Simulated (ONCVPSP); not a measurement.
**Plane-wave convergence, ONCV potential for Cm (Z = 96)**

ONCVPSP 4.0.1 input, shortened (lines: element, Z, core and valence counts, functional; n l f; lmax; l rc ep ncon nbas qcut; lloc lpopt rc5 dvloc0; l nproj debl; icmod fcfact rcfact), LDA (Perdew-Wang 92), scalar-relativistic:

```
  Cm 96.00   13    5  -001012      upf
    1    0    2.00
    2    0    2.00
    2    1    6.00
    3    0    2.00
    3    1    6.00
    3    2   10.00
    4    0    2.00
    4    1    6.00
    4    2   10.00
    4    3   14.00
    5    0    2.00
    5    1    6.00
    5    2   10.00
    5    3    7.00
    6    0    2.00
    6    1    6.00
    6    2    1.00
    7    0    0.50
    3
    0    2.20    0.00    4    7    4.10
    1    2.50    0.00    4    8    6.20
    2    3.45    0.00    4    9    3.60
    3    1.45    0.00    5    9   12.70
    4    5    1.35    0.00
    0    2    3.20
    1    2    2.80
    2    2    3.50
    3    2    2.60
    3    5.25    1.40
```

**Question.** For each optimised wave give the share of its norm inside rc, the residual kinetic energy above qcut (Ha) and the cutoffs (Ha) for errors of 10, 1, 0.1 and 0.01 mHa per electron.

**Answer.**

| wave | norm inside rc | residual KE | 10 mHa | 1 mHa | 0.1 mHa | 0.01 mHa |
| --- | --- | --- | --- | --- | --- | --- |
| 6s | 0.963 | 7.5e-04 | 3.4 | 8.0 | 23.2 | 30.4 |
| 7s | 0.106 | 1.1e-03 | 3.1 | 8.7 | 26.6 | 34.2 |
| 6p | 0.917 | 3.6e-08 | 4.3 | 10.1 | 13.1 | 15.3 |
| p projector 2 | 0.120 | 8.5e-07 | 5.2 | 11.9 | 15.0 | 17.0 |
| 6d | 0.793 | 2.6e-05 | 3.8 | 4.9 | 5.9 | 10.1 |
| d projector 2 | 0.170 | 2.7e-03 | 6.1 | 7.6 | 28.1 | 33.8 |
| 5f | 0.730 | 7.9e-07 | 50.4 | 60.7 | 68.1 | 74.2 |
| f projector 2 | 0.059 | 1.9e-06 | 46.0 | 58.0 | 67.6 | 75.2 |

The occupied waves need 61 Ha and 68 Ha for 1 and 0.1 mHa. Note: ghosts flagged at negative energy: s at -48.6 eV; GHOST(+) flagged for p at 74.3 eV, d at 363.2 eV. A true bound ghost makes a file unfit for plane-wave use.

Run time: the ONCVPSP run behind this took 8.6 s of wall time on one thread (processor not recorded).
